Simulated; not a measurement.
Results of a calculation; reference values are marked as such.
Species: Pa7+. Configuration: [Hg] 6p4 (the NIST ground configuration).

Code: a radial shooting solver on a logarithmic mesh with Libxc functionals. Model: scalar-relativistic Kohn-Sham, r2SCAN, spin-polarised, spherical densities, finite nucleus; open shells are filled with parallel spins first (spin-orbit coupling, left out, can overturn this in heavy ions); meta-GGA in the generalised Kohn-Sham scheme; Fermi nuclear charge, rms radius 5.6995 fm.

Energy parts (Ry):
part                        energy
total                  -54367.3262
kinetic                 63584.7598
electron-nucleus      -136769.9743
Hartree                 19737.8457
exchange-correlation     -919.9572

Orbitals (lengths in bohr, moments of r in powers of bohr; <r^-3> diverges for s and p1/2):
| orbital | occ. | eigenvalue (Ry) | <r^-3> |
|---|---|---|---|
| 1s up | 1 | -8313.065 | - |
| 1s down | 1 | -8313.053 | - |
| 2s up | 1 | -1555.801 | - |
| 2s down | 1 | -1555.798 | - |
| 2p up | 3 | -1298.955 | 45370 |
| 2p down | 3 | -1298.948 | 45360 |
| 3s up | 1 | -397.2317 | - |
| 3s down | 1 | -397.2276 | - |
| 3p up | 3 | -325.4561 | 10980 |
| 3p down | 3 | -325.4507 | 10980 |
| 3d up | 5 | -261.8097 | 1229 |
| 3d down | 5 | -261.8038 | 1229 |
| 4s up | 1 | -105.8977 | - |
| 4s down | 1 | -105.8869 | - |
| 4p up | 3 | -82.34641 | 2868 |
| 4p down | 3 | -82.33582 | 2868 |
| 4d up | 5 | -58.10498 | 292.2 |
| 4d down | 5 | -58.09291 | 292.2 |
| 4f up | 7 | -32.32701 | 64.71 |
| 4f down | 7 | -32.31401 | 64.73 |
| 5s up | 1 | -28.32902 | - |
| 5s down | 1 | -28.30100 | - |
| 5p up | 3 | -21.07452 | 667.4 |
| 5p down | 3 | -21.05533 | 666.0 |
| 5d up | 5 | -13.21051 | 56.26 |
| 5d down | 5 | -13.18172 | 56.49 |
| 6s up | 1 | -9.21522 | - |
| 6s down | 1 | -9.02428 | - |
| 6p up | 3 | -7.16895 | 146.2 |
| 6p down | 1 | -6.95330 | 147.5 |

The highest occupied level is 6p down at -94.604 eV. For comparison, the ionisation energy in NIST's Atomic Spectra Database is 99 eV (theoretical). In exact Kohn-Sham theory the highest level is minus the ionisation energy, but local and semilocal functionals leave it too shallow, through self-interaction and a potential that decays too fast; potentials with the right tail come closer. Summed over all electrons, <r^2> = 35.70 bohr^2, which gives a Langevin (diamagnetic) susceptibility term of -28.3 x 10^-6 cm^3/mol. The electron density at the nucleus is 6.296e+06 e/bohr^3 (large components only). The spin density at the nucleus is -33.83 e/bohr^3 (1s -5.22, 2s 2.45, 3s 3.54, 4s 3.41, 5s 11.92, 6s -49.93).

Run time: the run behind this needed 0.3 s of wall time on one thread (processor not recorded).
